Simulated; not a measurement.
The numbers below are computed, except where a source is named.
Fe2+, configuration [Ne] 3s1 3p6 3d6 4f1 (not the ground configuration). Level of theory: scalar-relativistic Kohn-Sham, PBE, spin-polarised, spherical densities, point nucleus; open shells are filled with parallel spins first (a radial shooting solver on a logarithmic mesh with Libxc functionals).

Unscreened Slater integrals over Kohn-Sham orbitals (hartree). They are taken over the spin-up orbitals.

\begin{tabular}{lr}
integral & value \\ \hline
F0(4f,4f) & 0.15818 \\
F2(4f,4f) & 0.088355 \\
F4(4f,4f) & 0.059096 \\
F6(4f,4f) & 0.043773 \\
F0(4f,3d) & 0.19771 \\
F2(4f,3d) & 0.013694 \\
F4(4f,3d) & 0.0033095 \\
G1(4f,3d) & 0.0030777 \\
G3(4f,3d) & 0.0017356 \\
G5(4f,3d) & 0.0011816 \\
F0(4f,3p) & 0.19781 \\
F2(4f,3p) & 0.010119 \\
G2(4f,3p) & 0.00084261 \\
G4(4f,3p) & 0.00053945 \\
F0(4f,3s) & 0.19783 \\
G3(4f,3s) & 0.00047461 \\
F0(3d,3d) & 0.95477 \\
F2(3d,3d) & 0.44926 \\
F4(3d,3d) & 0.28102 \\
F0(3d,3p) & 1.0089 \\
F2(3d,3p) & 0.48262 \\
G1(3d,3p) & 0.59644 \\
G3(3d,3p) & 0.36396 \\
F0(3d,3s) & 1.0297 \\
G2(3d,3s) & 0.45564 \\
F0(3p,3p) & 1.0769 \\
F2(3p,3p) & 0.54057 \\
F0(3p,3s) & 1.0998 \\
G1(3p,3s) & 0.73008 \\
F0(3s,3s) & 1.1249 \\
\end{tabular}

Derived for the open shells (J is the average intra-shell exchange parameter used in DFT+U). 3d: Racah B = F2/49 - 5 F4/441 = 0.005982 hartree, C = 35 F4/441 = 0.02230 hartree, C/B = 3.73, F4/F2 = 0.626, J = (F2 + F4)/14 = 0.05216 hartree. 4f: F4/F2 = 0.669, F6/F2 = 0.495, J = (286 F2 + 195 F4 + 250 F6)/6435 = 0.007418 hartree.

The run behind this took 0.22 s of wall time on one thread of Arm Neoverse N1. The host was shared, so the time is rough.
